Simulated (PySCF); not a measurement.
## A parent and its derivatives

Level of theory: PySCF 2.14.0, density-fitted response routines, TDDFT PBE0/def2-SVPD, vertical, gas phase, core orbitals frozen in the response. Geometries: GFN2-xTB; one conformer of each isolated species. Triplets are in the Tamm–Dancoff approximation. 'Strongest' means the level of largest summed f among the lowest 8 singlets; it needn't be the same kind of state in each.

Parent: `[SiH3][SiH]([SiH3])[C@H](C#N)C`, with lowest singlet excitation energy 6.50 eV, energy of the strongest computed level 6.80 eV, HOMO–LUMO gap 7.61 eV, LUMO energy -0.81 eV, mean static polarisability 126.1 au, S1–T1 gap 0.83 eV. Its spectrum: 191 nm (f 0.020); 188 nm (f 0.012); 186 nm (f 0.042); 182 nm (f 0.209); 174 nm (f 0.010).

Task: Give the shifts from the parent for: CH2 replaced by C=O (`N#C[C@@H](C=O)[SiH]([SiH3])[SiH3]`); C replaced by Si (`N#C[C@H]([SiH3])[SiH]([SiH3])[SiH3]`); C-C bond made double (`C=C(C#N)[SiH]([SiH3])[SiH3]`); Si replaced by C (`C[C@H](C#N)C([SiH3])[SiH3]`).

Result: 

| change | SMILES | Δ S1 (eV) | Δ strongest (eV) | Δ gap (eV) | Δ LUMO (eV) | Δ α (au) | Δ S1−T1 (eV) |
| --- | --- | --- | --- | --- | --- | --- | --- |
| CH2 replaced by C=O | N#C[C@@H](C=O)[SiH]([SiH3])[SiH3] | -2.19 | -0.03 | -1.37 | -1.13 | +3.6 | -0.25 |
| C replaced by Si | N#C[C@H]([SiH3])[SiH]([SiH3])[SiH3] | -0.25 | -0.13 | -0.29 | -0.17 | +14.9 | -0.10 |
| C-C bond made double | C=C(C#N)[SiH]([SiH3])[SiH3] | -0.96 | -1.24 | -1.46 | -1.06 | +2.0 | +1.19 |
| Si replaced by C | C[C@H](C#N)C([SiH3])[SiH3] | +0.81 | +1.42 | +0.87 | +0.70 | -23.1 | +0.10 |

S1 falls most with CH2 replaced by C=O (-2.19 eV), and it rises most with Si replaced by C (+0.81 eV). S1 is simply the lowest singlet of each species and needn't be the same kind of state throughout. Over these 4 changes the shifts of S1 and of the HOMO–LUMO gap correlate with r = 0.90.

Lowest levels of each derivative:
- `N#C[C@@H](C=O)[SiH]([SiH3])[SiH3]`: 4.30 eV (f 0.007); 5.65 eV (f 0.001); 5.88 eV (f 0.066)
- `N#C[C@H]([SiH3])[SiH]([SiH3])[SiH3]`: 6.25 eV (f 0.045); 6.55 eV (f 0.006); 6.68 eV (f 0.137)
- `C=C(C#N)[SiH]([SiH3])[SiH3]`: 5.54 eV (f 0.002); 5.57 eV (f 0.172); 6.13 eV (f 0.047)
- `C[C@H](C#N)C([SiH3])[SiH3]`: 7.31 eV (f 0.027); 7.67 eV (f 0.016); 7.75 eV (f 0.020)

Time and hardware: 5 timed runs behind this (TDDFT PBE0/def2-SVPD; inputs of 16 to 18 atoms) took 88 s to 2.7 min of wall time each (median 1.9 min), on one thread of various Arm Neoverse and Intel Xeon processors. The hosts were shared, so the times are rough.
